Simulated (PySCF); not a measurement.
PySCF input (PW6B95/def2-TZVPD):

```python
from pyscf import gto, scf, dft

mol = gto.M(
    atom='''
    Ge    0.45031041    0.44393230   -0.32386016
    O    -0.85024685    1.29591660   -0.93438139
    Cl   -0.44752695   -1.44548037    1.04932800
    ''',
    basis='def2-tzvpd',
    charge=-1,
    spin=0,
    verbose=4,
)

mf = dft.RKS(mol, xc='pw6b95').density_fit(auxbasis='def2-universal-jkfit')
mf.grids.level = 3
mf.conv_tol = 1e-9
mf.max_cycle = 100
mf.max_memory = 1500
mf.kernel()
if not mf.converged:
    mf = mf.newton()
    mf.kernel(mf.make_rdm1())
mf.analyze()
```

End of the output:

```
Extra cycle  E= -2614.03046760037  delta_E= 4.82e-11  |g|= 1.93e-05  |ddm|= 1.83e-05
converged SCF energy = -2614.03046760037
**** SCF Summaries ****
Total Energy =                       -2614.030467600368866
Nuclear Repulsion Energy =             217.263527868012943
One-electron Energy =                -4080.948367100876567
Two-electron Energy =                 1249.654371632494986
Two-electron Coulomb Energy =         1367.234549681664021
DFT Exchange-Correlation Energy =     -117.580178049168993
HOMO-LUMO gap [eV] =                     5.120351799709558
**** MO energy ****
MO #1   energy= -399.372991537231  occ= 2
MO #2   energy= -101.691110899121  occ= 2
MO #3   energy= -49.8415750130924  occ= 2
MO #4   energy= -44.3227572449484  occ= 2
MO #5   energy= -44.3222415997211  occ= 2
MO #6   energy= -44.3189465989055  occ= 2
MO #7   energy= -19.0661212201145  occ= 2
MO #8   energy= -9.33123639351855  occ= 2
MO #9   energy= -7.06050427945328  occ= 2
MO #10  energy= -7.05874086891348  occ= 2
MO #11  energy= -7.0581567386062   occ= 2
MO #12  energy= -6.1266365718606   occ= 2
MO #13  energy= -4.28386965261127  occ= 2
MO #14  energy= -4.28207053922235  occ= 2
MO #15  energy= -4.27333908573758  occ= 2
MO #16  energy= -1.07646485602912  occ= 2
MO #17  energy= -1.07578694681049  occ= 2
MO #18  energy= -1.0739584925744   occ= 2
MO #19  energy= -1.06897266428187  occ= 2
MO #20  energy= -1.06741258334082  occ= 2
MO #21  energy= -0.726659421996786 occ= 2
MO #22  energy= -0.599092438046874 occ= 2
MO #23  energy= -0.28347374055889  occ= 2
MO #24  energy= -0.164801448627898 occ= 2
MO #25  energy= -0.13684752899648  occ= 2
MO #26  energy= -0.13653222892895  occ= 2
MO #27  energy= -0.113911737680383 occ= 2
MO #28  energy= -0.108172534820946 occ= 2
MO #29  energy= -0.073001170178636 occ= 2
MO #30  energy= 0.115168289324315  occ= 0
MO #31  energy= 0.144804698427388  occ= 0
MO #32  energy= 0.151934873587246  occ= 0
MO #33  energy= 0.166613047169359  occ= 0
MO #34  energy= 0.181599791822571  occ= 0
MO #35  energy= 0.186312594593965  occ= 0
MO #36  energy= 0.209406454586778  occ= 0
MO #37  energy= 0.222289567163246  occ= 0
MO #38  energy= 0.230370038840999  occ= 0
MO #39  energy= 0.237256950044785  occ= 0
MO #40  energy= 0.255009298592752  occ= 0
MO #41  energy= 0.283571877289041  occ= 0
MO #42  energy= 0.28571068567898   occ= 0
MO #43  energy= 0.29766615319618   occ= 0
MO #44  energy= 0.32788865520926   occ= 0
MO #45  energy= 0.341600449482275  occ= 0
MO #46  energy= 0.383917572325468  occ= 0
MO #47  energy= 0.391308810818092  occ= 0
MO #48  energy= 0.402861072902946  occ= 0
MO #49  energy= 0.417839689503252  occ= 0
MO #50  energy= 0.419949889102907  occ= 0
MO #51  energy= 0.431579438780481  occ= 0
MO #52  energy= 0.516538201369419  occ= 0
MO #53  energy= 0.52557722222048   occ= 0
MO #54  energy= 0.527616194197831  occ= 0
MO #55  energy= 0.551871156961614  occ= 0
MO #56  energy= 0.587047011920698  occ= 0
MO #57  energy= 0.590678647329995  occ= 0
MO #58  energy= 0.603921091125627  occ= 0
MO #59  energy= 0.610849180723892  occ= 0
MO #60  energy= 0.62144903757768   occ= 0
MO #61  energy= 0.66068667753117   occ= 0
MO #62  energy= 0.6962860191467    occ= 0
MO #63  energy= 0.714275895316992  occ= 0
MO #64  energy= 0.735688726611623  occ= 0
MO #65  energy= 0.746801232428822  occ= 0
MO #66  energy= 0.776728822060582  occ= 0
MO #67  energy= 0.809191249310747  occ= 0
MO #68  energy= 0.815855917636034  occ= 0
MO #69  energy= 0.821949813620115  occ= 0
MO #70  energy= 0.834536197480142  occ= 0
MO #71  energy= 0.837139446490296  occ= 0
MO #72  energy= 0.863988158826279  occ= 0
MO #73  energy= 0.9358682073795    occ= 0
MO #74  energy= 0.93598216725973   occ= 0
MO #75  energy= 1.0036773173471    occ= 0
MO #76  energy= 1.02738087779443   occ= 0
MO #77  energy= 1.1580599993968    occ= 0
MO #78  energy= 1.19650669205029   occ= 0
MO #79  energy= 1.21435533357483   occ= 0
MO #80  energy= 1.21872006259884   occ= 0
MO #81  energy= 1.22820176942813   occ= 0
MO #82  energy= 1.25990277232221   occ= 0
MO #83  energy= 1.29832659322697   occ= 0
MO #84  energy= 1.32638313347709   occ= 0
MO #85  energy= 1.33021263075617   occ= 0
MO #86  energy= 1.35637351865683   occ= 0
MO #87  energy= 1.44830353032029   occ= 0
MO #88  energy= 1.46109420850001   occ= 0
MO #89  energy= 1.57390457151201   occ= 0
MO #90  energy= 1.71491134826383   occ= 0
MO #91  energy= 1.98123979883546   occ= 0
MO #92  energy= 1.99379567618328   occ= 0
MO #93  energy= 2.13706652532842   occ= 0
MO #94  energy= 2.13905012817098   occ= 0
MO #95  energy= 2.17980561848288   occ= 0
MO #96  energy= 2.1992190026033    occ= 0
MO #97  energy= 2.20384667868437   occ= 0
MO #98  energy= 2.24924264036265   occ= 0
MO #99  energy= 2.24928357444856   occ= 0
MO #100 energy= 2.30557645238208   occ= 0
MO #101 energy= 2.30667095480333   occ= 0
MO #102 energy= 2.31329412551315   occ= 0
MO #103 energy= 2.33210252790433   occ= 0
MO #104 energy= 2.36477929570943   occ= 0
MO #105 energy= 2.39258146430884   occ= 0
MO #106 energy= 2.44527389709863   occ= 0
MO #107 energy= 2.52075137628331   occ= 0
[...]
```
